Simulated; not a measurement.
Computed with an electronic-structure code on PBE0-D4/def2-TZVP structures; ΔE is electronic, products minus reactants. CBS: MP2 limit from def2 TZ/QZ plus the TZ coupled-cluster correction, frozen cores. This one scheme is used for every species. Functionals use def2-TZVPP. Each species was taken in one conformer, which may not be the lowest.

Consider the ligand exchange at the Si–S bond: `BC(=C)S[SiH2]F` + `O=CO` → `O=CO[SiH2]F` + `BC(=C)S`.

`BC(=C)S[SiH2]F`:

```xyz
12

B     0.549   -0.999   -0.891
C     0.657   -0.413    0.528
C     1.734   -0.722    1.268
S    -0.627    0.543    1.306
Si   -1.711    1.326   -0.332
F    -2.781    0.308   -0.942
H     1.507   -1.560   -1.335
H    -0.451   -0.930   -1.539
H     2.525   -1.323    0.831
H     1.855   -0.412    2.302
H    -2.464    2.468    0.230
H    -0.794    1.713   -1.427
```

`O=CO`:

```xyz
5

O    -0.453   -1.244    0.179
C    -0.031   -0.251   -0.333
O     0.251    0.885    0.310
H     0.183   -0.134   -1.404
H     0.050    0.743    1.247
```

`O=CO[SiH2]F`:

```xyz
8

O     0.301   -1.404    1.262
C     0.902   -0.380    1.140
O     0.618    0.563    0.230
Si   -0.609    0.342   -0.887
F    -2.012    0.419   -0.152
H     1.762   -0.083    1.755
H    -0.476   -0.959   -1.564
H    -0.485    1.503   -1.784
```

`BC(=C)S`:

Cartesian coordinates in Å:
```
B 0.619 -1.023 0.380
C -0.219 0.169 -0.110
C 0.315 1.402 -0.049
S -1.848 -0.047 -0.745
H 1.718 -0.807 0.798
H 0.198 -2.142 0.352
H -0.207 2.298 -0.373
H 1.317 1.528 0.343
H -1.892 -1.378 -0.597
```

(1) Is it downhill or uphill in electronic energy at CCSD(T)/CBS, and by how much? (Best estimate.)

(2) What do these levels give: ωB97X-V, r2SCAN, MP2/def2-TZVPP, HF/def2-QZVPP, MP2/def2-QZVPP, SCS-MP2/def2-QZVPP? (Estimate.)

Largest T1 diagnostic among the species: 0.016.

Answers

(1) The calculation gave: Downhill: ΔE = -34.1 kJ/mol.

(2) The calculation gave: ωB97X-V -32.3, r2SCAN -30.0, MP2/def2-TZVPP -33.4, HF/def2-QZVPP -55.5, MP2/def2-QZVPP -32.6, SCS-MP2/def2-QZVPP -38.5 kJ/mol.

From PBE to PBE0 (25 % exact exchange), in def2-TZVPP and without D4, ΔE moves by −3.8 kJ/mol. In def2-TZVPP, CCSD(T) changes the Hartree–Fock value by +16.9 kJ/mol (the triples alone add +3.5 kJ/mol) and MP2 changes it by +20.1 kJ/mol. The D4 term adds +6.0 kJ/mol with B3LYP and +3.5 kJ/mol with PBE0; it sums over pairs of atoms, weighted by their polarisabilities, and B3LYP, whose exchange is more repulsive, gets the larger term.

B3LYP here is the variant with VWN-RPA as its local correlation; programs differ in this.

Wall-clock times of runs on species here (5 to 12 atoms): PBE0-D4/def2-TZVPP single point (4 runs), 1.6 to 4.2 s each on 2 to 4 threads; wB97X-V/def2-TZVPP single point (4 runs), 3.2 to 10 s each on 2 to 4 threads; MP2/def2-QZVPP single point (3 runs), 16 to 34 s each on 2 to 4 threads; CCSD(T)/def2-TZVPP single point (4 runs), 11 s to 5.2 min each on 2 to 4 threads; PBE0-D4/def2-TZVP vibrational analysis (3 runs), 51 s to 1.7 min each on 2 threads; CCSD(T)/def2-QZVPP single point, 8 min on 2 threads. They ran on AMD EPYC or Arm Neoverse V2. The hosts were shared with other jobs. The program was a development build.
